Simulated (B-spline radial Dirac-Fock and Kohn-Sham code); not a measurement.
**Magnetic form factor of the 6d shell of Hs⁺**

System: the Hs⁺ ion, [Rn] 5f14 6d5 7s2 (predicted ground configuration).

Level of theory: relativistic Hartree-Fock (Dirac-Fock) wave functions, averaged over the configuration; an atomic code on a B-spline grid. ⟨j_K⟩ is the integral of the 6d radial density with the spherical Bessel function j_K(4πsr), s = sin θ/λ.

```csv
s (Å⁻¹),⟨j0⟩,⟨j2⟩,⟨j4⟩
0,1.0000,0.0000,0.0000
0.05,0.9231,0.0302,0.0004
0.1,0.7265,0.1019,0.0053
0.15,0.4859,0.1752,0.0204
0.2,0.2697,0.2193,0.0454
0.25,0.1124,0.2258,0.0736
0.3,0.0174,0.2024,0.0976
0.35,-0.0278,0.1626,0.1126
0.4,-0.0401,0.1184,0.1172
0.45,-0.0341,0.0778,0.1128
0.5,-0.0204,0.0448,0.1018
0.6,0.0072,0.0048,0.0706
0.7,0.0212,-0.0078,0.0398
0.8,0.0222,-0.0057,0.0171
0.9,0.0162,0.0011,0.0039
1,0.0087,0.0073,-0.0017
1.1,0.0026,0.0108,-0.0023
1.2,-0.0011,0.0115,-0.0005
1.4,-0.0023,0.0080,0.0046
1.6,0.0004,0.0031,0.0070
```

Radial moments of the shell: ⟨r²⟩ = 4.348, ⟨r⁴⟩ = 32.58, ⟨r⁶⟩ = 400.0 in powers of bohr.

Values without a named source are computed, but for edge energies of neutral atoms, which are taken from tables.
